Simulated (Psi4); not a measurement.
C3F5, charge +1, singlet, geometry from GFN2-xTB (a state made from the parent by changing its charge); B97M-V/STO-3G run with Psi4.

Here is a job for Psi4.
```
memory 2 GB

molecule {
1 1
  F     2.23853571    1.13805035   -0.65904109
  C     1.52229357    0.62936949    0.20176297
  C     0.52200835    0.06897735    0.72941571
  F     0.17355070   -0.34431065    1.89373400
  C    -0.79947371   -0.27767604   -0.34360917
  F    -1.78402896    0.37374481    0.17530030
  F    -0.52934853    0.10970854   -1.54745426
  F    -0.92859439   -1.55764024   -0.25425196
}

set basis sto-3g
set scf_type pk
set puream true
set d_convergence 1e-8
set dft_radial_points 99
set dft_spherical_points 590

energy('b97m-v')
print_variables()
```

It wrote (shortened):

```
   => Loading Basis Set <=

    Name: STO-3G
    Role: ORBITAL
    Keyword: BASIS

         ---------------------------------------------------------
                                   SCF
               by Justin Turney, Rob Parrish, Andy Simmonett
                          and Daniel G. A. Smith
                              RKS Reference
         ---------------------------------------------------------

  ==> Geometry <==

    Molecular point group: c1
    Full point group: C1

    Geometry (in Angstrom), charge = 1, multiplicity = 1:

       Center              X                  Y                   Z               Mass
    ------------   -----------------  -----------------  -----------------  -----------------
         F            2.244860982673     1.140187878610    -0.656055506752    18.998403162730
         C            1.528618842673     0.631507018610     0.204748553248    12.000000000000
         C            0.528333622673     0.071114878610     0.732401293248    12.000000000000
         F            0.179875972673    -0.342173121390     1.896719583248    18.998403162730
         C           -0.793148437327    -0.275538511390    -0.340623586752    12.000000000000
         F           -1.777703687327     0.375882338610     0.178285883248    18.998403162730
         F           -0.523023257327     0.111846068610    -1.544468676752    18.998403162730
         F           -0.922269117327    -1.555502711390    -0.251266376752    18.998403162730

  Running in c1 symmetry.

  Rotational constants: A =      0.09385  B =      0.05719  C =      0.04366 [cm^-1]
  Rotational constants: A =   2813.49008  B =   1714.59878  C =   1308.92958 [MHz]
  Nuclear repulsion =  402.207006676428364

  Charge       = 1
  Multiplicity = 1
  Electrons    = 62
  Nalpha       = 31
  Nbeta        = 31

  ==> Algorithm <==

  SCF Algorithm Type is PK.
  DIIS enabled.
  MOM disabled.
  Fractional occupation disabled.
  Guess Type is SAD.
  Energy threshold   = 1.00e-06
  Density threshold  = 1.00e-08
  Integral threshold = 1.00e-12

  ==> Primary Basis <==

  Basis Set: STO-3G
    Blend: STO-3G
    Number of shells: 24
    Number of basis functions: 40
    Number of Cartesian functions: 40
    Spherical Harmonics?: true
    Max angular momentum: 1

  ==> DFT Potential <==

   => LibXC <=

    Version 7.1.2
    S. Lehtola, C. Steigemann, M. J. T. Oliveira, and M. A. L. Marques,  SoftwareX 7, 1–5 (2018) (10.1016/j.softx.2017.11.002)

   => Composite Functional: B97M-V <=

    B97M-V GGA Exchange-Correlation Functional

    N. Mardirossian and M. Head-Gordon,  J. Chem. Phys. 142, 074111 (2015) (10.1063/1.4907719)

    Deriv               =              1
    GGA                 =           TRUE
    Meta                =           TRUE

    Exchange Hybrid     =          FALSE
    MP2 Hybrid          =          FALSE

   => Exchange-Correlation Functionals <=

    1.0000   B97M-V exchange-correlation functional

   => LibXC Density Thresholds  <==

    XC_MGGA_XC_B97M_V:  1.00E-15

   => VV10 Non-Local Parameters <=

    VV10 B              =     6.0000E+00
    VV10 C              =     1.0000E-02

   => Molecular Quadrature <=

    Radial Scheme          =       TREUTLER
    Pruning Scheme         =           NONE
    Nuclear Scheme         =       TREUTLER

    Blocking Scheme        =         OCTREE
    BS radius alpha        =              1
    Pruning alpha          =              1
    Radial Points          =             99
    Spherical Points       =            590
    Total Points           =         433375
    Total Blocks           =           3166
    Max Points             =            256
    Max Functions          =             36
    Weights Tolerance      =       1.00E-15

  ==> Integral Setup <==

  Using in-core PK algorithm.
   Calculation information:
      Number of atoms:                   8
      Number of AO shells:              24
      Number of primitives:             72
      Number of atomic orbitals:        40
      Number of basis functions:        40

      Integral cutoff                 1.00e-12
      Number of threads:                 1

  Performing in-core PK
  Using 673220 doubles for integral storage.
  We computed 34595 shell quartets total.
  Whereas there are 45150 unique shell quartets.

  ==> DiskJK: Disk-Based J/K Matrices <==

    J tasked:                  Yes
    K tasked:                   No
    wK tasked:                  No
    Schwarz Cutoff:          1E-12

  Minimum eigenvalue in the overlap matrix is 1.6216707670E-01.
  Reciprocal condition number of the overlap matrix is 7.9643341650E-02.
    Using symmetric orthogonalization.

  ==> Pre-Iterations <==

  SCF Guess: Superposition of Atomic Densities via on-the-fly atomic UHF (no occupation information).

   -------------------------
    Irrep   Nso     Nmo
   -------------------------
     A         40      40
   -------------------------
    Total      40      40
   -------------------------

  ==> Iterations <==

                        Total Energy        Delta E     RMS |[F,P]|

   @RKS iter SAD:  -603.31811646232802   -6.03318e+02   0.00000e+00
   @RKS iter   1:  -604.41587615529181   -1.09776e+00   1.04289e-02 DIIS/ADIIS
   @RKS iter   2:  -604.03944475018170    3.76431e-01   2.12315e-02 DIIS/ADIIS
   @RKS iter   3:  -604.44220680660737   -4.02762e-01   8.11611e-03 DIIS/ADIIS
   @RKS iter   4:  -604.52515830995958   -8.29515e-02   2.55677e-03 DIIS/ADIIS
   @RKS iter   5:  -604.53185960277938   -6.70129e-03   8.70910e-04 DIIS/ADIIS
   @RKS iter   6:  -604.53253207724401   -6.72474e-04   2.96441e-04 DIIS/ADIIS
   @RKS iter   7:  -604.53264873753506   -1.16660e-04   6.38139e-05 DIIS
   @RKS iter   8:  -604.53265269894757   -3.96141e-06   8.43369e-06 DIIS
   @RKS iter   9:  -604.53265281538006   -1.16432e-07   3.79862e-06 DIIS
   @RKS iter  10:  -604.53265284254871   -2.71687e-08   1.36340e-07 DIIS
   @RKS iter  11:  -604.53265284256770   -1.89857e-11   7.96589e-08 DIIS
   @RKS iter  12:  -604.53265284257634   -8.64020e-12   6.85905e-09 DIIS
  Energy and wave function converged.

  ==> Post-Iterations <==

   Electrons on quadrature grid:
      Ntotal   =   62.0000001458 ; deviation = 1.458e-07

    Orbital Energies [Eh]
    ---------------------

    Doubly Occupied:

       1A    -24.937037     2A    -24.796111     3A    -24.769702
       4A    -24.769507     5A    -24.749875     6A    -10.545738
       7A    -10.420742     8A    -10.383461     9A     -1.554611
      10A     -1.517662    11A     -1.448668    12A     -1.422785
      13A     -1.414977    14A     -1.011937    15A     -0.841668
      16A     -0.789941    17A     -0.749444    18A     -0.715122
      19A     -0.711014    20A     -0.696036    21A     -0.681247
      22A     -0.662958    23A     -0.592033    24A     -0.551085
      25A     -0.517997    26A     -0.517606    27A     -0.499188
      28A     -0.496363    29A     -0.478862    30A     -0.446203
      31A     -0.418601

    Virtual:

      32A     -0.322776    33A     -0.151294    34A     -0.078757
      35A     -0.033470    36A      0.084304    37A      0.103572
      38A      0.126413    39A      0.194719    40A      0.627993

    Final Occupation by Irrep:
              A
    DOCC [    31 ]
    NA   [    31 ]
    NB   [    31 ]

  @RKS Final Energy:  -604.53265284257634

   => Energetics <=

    Nuclear Repulsion Energy =            402.2070066764283638
    One-Electron Energy =               -1624.6236027280424423
    Two-Electron Energy =                 686.1660175254905880
    DFT Exchange-Correlation Energy =     -68.5384837363555590
    Empirical Dispersion Energy =           0.0000000000000000
    VV10 Nonlocal Energy =                  0.2564094199027606
    Total Energy =                       -604.5326528425763399

Computation Completed

Properties will be evaluated at   0.000000,   0.000000,   0.000000 [a0]

Properties computed using the SCF density matrix

 Multipole Moments:

 ------------------------------------------------------------------------------------
     Multipole            Electronic (a.u.)      Nuclear  (a.u.)        Total (a.u.)
 ------------------------------------------------------------------------------------

 L = 1.  Multiply by 2.5417464519 to convert [e a0] to [Debye]
 Dipole X            :          0.0339688            0.7530411            0.7870100
 Dipole Y            :          0.1054190            0.2544788            0.3598978
 Dipole Z            :         -0.4063452            0.3554418           -0.0509034
 Magnitude           :                                                    0.8668923

 ------------------------------------------------------------------------------------

  Variable Map:
  ----------------------------------------------------------------------------
  "CURRENT ENERGY"              =>    -604.532652842576
  "CURRENT REFERENCE ENERGY"    =>    -604.532652842576
  "DD SOLVATION ENERGY"         =>       0.000000000000
  "DFT FUNCTIONAL TOTAL ENERGY" =>    -604.532652842576
  "DFT TOTAL ENERGY"            =>    -604.532652842576
  "DFT VV10 ENERGY"             =>       0.256409419903
  "DFT XC ENERGY"               =>     -68.538483736356
  "GRID ELECTRONS ALPHA"        =>      31.000000072923
  "GRID ELECTRONS BETA"         =>      31.000000072923
  "GRID ELECTRONS TOTAL"        =>      62.000000145845
  "NUCLEAR REPULSION ENERGY"    =>     402.207006676428
  "ONE-ELECTRON ENERGY"         =>   -1624.623602728042
  "PCM POLARIZATION ENERGY"     =>       0.000000000000
  "PE ENERGY"                   =>       0.000000000000
  "SCF ITERATION ENERGY"        =>    -604.532652842576
  "SCF ITERATIONS"              =>      12.000000000000
  "SCF TOTAL ENERGY"            =>    -604.532652842576
  "TWO-ELECTRON ENERGY"         =>     686.166017525491
  "XC GRID RADIAL POINTS"       =>      99.000000000000
  "XC GRID SPHERICAL POINTS"    =>     590.000000000000
  "XC GRID TOTAL POINTS"        =>  433375.000000000000

  Array Variable Map:
  ----------------------------------------------------------------------------
  "CURRENT DIPOLE"              =>       0.787009975021 ... -0.050903350655 1 by 3
  "SCF DIPOLE"                  =>       0.787009975021 ... -0.050903350655 1 by 3
  "SCF TOTAL ENERGIES"          =>    -603.318116462328 ... -604.532652842576 1 by 13
```
